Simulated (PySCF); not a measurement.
C$_{4}$H$_{10}$O, charge +1, doublet, at a GFN2-xTB geometry (a state made from the parent by changing its charge; the spin is typed, not shown lowest). Base run: DF-B3LYP/6-311++G** run with PySCF.

Input for PySCF:
```python
from pyscf import gto, scf, dft
import numpy

mol = gto.M(
    atom='''
C    -0.133637   -1.417541   -0.605264
C    -0.065112   -0.064440    0.045862
C    -0.372595    1.109740   -0.960778
C     1.401686    0.332935    0.466772
O    -0.860782    0.112973    1.131328
H     0.529901   -1.478869   -1.463337
H     0.141098   -2.207648    0.097301
H    -1.148631   -1.642986   -0.940387
H    -0.323475    2.076474   -0.466976
H     0.315942    1.080076   -1.797742
H    -1.399245    0.945577   -1.292093
H     2.059641    0.316660   -0.394798
H     1.703287   -0.412756    1.204140
H     1.425604    1.310702    0.940297
H    -1.399921   -0.655182    1.383422
''',
    basis='6-311++g**',
    charge=1,
    spin=1,
    verbose=4,
)
print('smallest overlap eigenvalue', numpy.linalg.eigvalsh(mol.intor('int1e_ovlp'))[0])

mf = dft.UKS(mol)
mf.xc = 'b3lyp'
mf = mf.density_fit(auxbasis='def2-universal-jkfit')
mf.kernel()
```

The base run was repeated with changes; each row names its change, and settings that it needs were set with it.

```tsv
change	ΔE vs base (µEh)	basis functions	orbitals kept	SCF cycles	outcome
base	0.0	180	180	12	converged
remove_linear_dep_ threshold = 1e-2	-	180	-	50	not converged
remove_linear_dep_ threshold = 1e-5	0.0	180	180	12	converged
remove_linear_dep_ threshold = 1e-6	0.0	180	180	12	converged
cart = on	-2696	185	185	12	converged
remove_linear_dep_ threshold = 1e-8	0.0	180	180	12	converged
remove_linear_dep_ threshold = 1e-4	-	180	-	50	not converged
remove_linear_dep_ threshold = 1e-3	-	180	-	50	not converged
```

Open shells are given as the SCF converged; they aren't shown to be the lowest states, and a large step between rows can be another state.
